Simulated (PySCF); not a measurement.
Species: C3H9FSi2.
Geometry (GFN2-xTB, Å), atoms numbered from 1 in this order:
```xyz
15
C3H9FSi2 angstrom
C      2.256   -0.364   -0.415
Si     0.597    0.506   -0.168
F      0.877    2.099   -0.375
C     -0.932   -0.026   -1.182
Si    -1.977   -0.247    0.415
C     -0.415    0.225    1.428
H      2.647   -0.172   -1.409
H      2.989   -0.008    0.302
H      2.162   -1.437   -0.294
H     -1.302    0.736   -1.862
H     -0.807   -0.932   -1.767
H     -2.440   -1.619    0.638
H     -3.088    0.696    0.545
H     -0.045   -0.562    2.079
H     -0.527    1.112    2.045
```

Theory: TDDFT B3LYP/def2-SVPD, vertical, gas phase, core orbitals frozen in the response in PySCF.

Frontier orbitals with the atoms that hold most of them (Löwdin shares over 4%, at most four atoms; ? is withheld):

| orbital | ε (eV) | atoms |
| --- | --- | --- |
| HOMO-3 | -9.27 | Si5 34%, H12 24%, H13 20%, C6 6% |
| HOMO-2 | -8.23 | C4 29%, C6 29%, Si5 20%, H10 5% |
| HOMO-1 | -8.02 | ? |
| HOMO | ? | ? |
| LUMO | 0.04 | Si5 28%, C6 11%, C4 11%, H13 10% |
| LUMO+1 | 0.16 | Si2 18%, Si5 16%, C1 14%, H9 7% |
| LUMO+2 | 0.36 | Si2 18%, Si5 16%, C6 14%, C4 14% |

Question: Give the leading atoms of the HOMO.

Answer: C4 (bonded to 2 Si and 2 H) 17%; C6 (bonded to 2 Si and 2 H) 17%; C1 (bonded to Si and 3 H) 15%; Si5 (bonded to 2 C and 2 H) 15%. By element: carbon 49%, silicon 15% or more.

Question: Give the leading atoms of the HOMO-1.

Answer: C6 (bonded to 2 Si and 2 H) 26%; C4 (bonded to 2 Si and 2 H) 26%; Si2 (bonded to 3 C and F) 19%; F3 (bonded to Si) 7%. By element: carbon 51% or more, silicon 19% or more, fluorine 7%.

Question: What is the HOMO energy, and the HOMO–LUMO gap?

Answer: ε(HOMO) = -7.72 eV; the gap is 7.77 eV (0.2854 hartree).

Question: How does S1 compare with the orbital gap of 7.77 eV?

Answer: S1 is at 6.73 eV (f = 0.0068), 1.03 eV below the gap, made of HOMO→LUMO (97%). Without the coupling terms of the response equations the lowest excitation would equal the gap.

Question: Give energy, strength and leading configuration of S1, S3 and S6, and follow the Löwdin shares of the leading atoms from the occupied to the empty orbital.

Answer: 
- S1 (6.73 eV, f 0.0068), HOMO→LUMO (97%): C4 17% → 11%, C6 17% → 11%, Si5 15% → 28%
- S3 (7.06 eV, f 0.034), HOMO→LUMO+1 (90%): C4 17% → at most 8%, C6 17% → at most 8%, Si2 at most 15% → 18%, Si5 15% → 16%
- S6 (7.32 eV, f 0.0091), HOMO-1→LUMO+1 (95%): C6 26% → at most 8%, C4 26% → at most 8%, Si2 19% → 18%, Si5 at most 7% → 16%

Löwdin shares depend on the basis, the more so with diffuse functions.

Hardware: one thread, Intel Xeon at 2.50 GHz (x86_64), no GPU, on a shared host. Cost: 86 s (grids of density and orbitals included), 0.77 GiB resident at most.
